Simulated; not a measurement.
The numbers below are computed, except where a source is named.
All-electron atom: the thulium ion Tm3+ in [Xe] 4f11.5 5d0.5 (fractional occupations, a model configuration). Level of theory: non-relativistic Kohn-Sham, XLYP, spin-polarised, spherical densities, point nucleus; open shells are filled with parallel spins first (spin-orbit coupling, left out, can overturn this in heavy ions); relativity is left out, which matters for an element this heavy (a radial shooting solver on a logarithmic mesh with Libxc functionals).

Radial electron density D(r) = 4 pi r^2 rho(r):

```
   r/bohr * D(r) (the largest magnitude, 121, reaches the edge; | marks zero)
0.0007292 |*
0.0009883 |*
 0.001329 | *
 0.001801 |  *
 0.002421 |     *
 0.003281 |        *
 0.004447 |             *
 0.005979 |                    *
 0.008103 |                            *
  0.01098 |                                   *
  0.01476 |                                       *
  0.02001 |                                      *
   0.0269 |                                    *
  0.03646 |                                      *
  0.04941 |                                               *
  0.06644 |                                                      *
  0.09004 |                                                *
    0.122 |                                           *
   0.1641 |                                                *
   0.2223 |                                          *
   0.2989 |                         *
   0.4051 |                         *
   0.5491 |                         *
   0.7382 |             *
        1 |      *
    1.345 |    *
    1.823 | *
    2.471 *
    3.322 *
    4.502 *
    6.101 *
```

D(r) has 4 maxima, at r = 0.0163, 0.0675, 0.178, 0.475 bohr, and minima at 0.0289, 0.119, 0.340 bohr, inside which lie 1.95, 11.43, 29.90 electrons.

The calculation behind this took 0.27 s of wall time on one thread (processor not recorded).
